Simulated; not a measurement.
These are the eigenvalues of the occupied orbitals of an atom or ion with whole-number occupations (hartree). Calculated with a radial shooting solver on a logarithmic mesh with Libxc functionals: Dirac Kohn-Sham, PBE, spin-unpolarised, spherical densities, finite nucleus; Fermi nuclear charge, rms radius of each element as measured or else 0.836 A^(1/3) + 0.57 fm.

orbital  eigenvalue
1s1/2     -3515.837
2s1/2     -636.8185
2p1/2     -612.7358
2p3/2     -517.1989
3s1/2     -155.3413
3p1/2     -144.3566
3p3/2     -122.8203
3d3/2     -104.8170
3d5/2     -100.2877
4s1/2     -36.56806
4p1/2     -31.73351
4p3/2     -26.35556
4d3/2     -18.49008
4d5/2     -17.48706
4f5/2      -7.23866
4f7/2      -7.00002
5s1/2      -6.80826
5p1/2      -5.07958
5p3/2      -3.98477
5d3/2      -1.52319
5d5/2      -1.37951
6s1/2      -0.69942
6p1/2      -0.32003
6p3/2      -0.21215

Which element is it, and in what charge state? The configuration may be excited. Open shells, if any, fill j = l - 1/2 first.

Answer. Z = 85, astatine, charge 0: At in [Hg] 6p5. The list shows which subshells hold electrons but not how many an open one holds; the 1s level, -3515.8 hartree, gives Z - s = 83.9 by -(Z - s)^2/2, which with screening and relativity narrows Z to a few neighbours, and the depths of the outer levels then fix element, charge and occupations together.

Timing: the run behind this took 0.22 s (wall time) on one thread (processor not recorded).
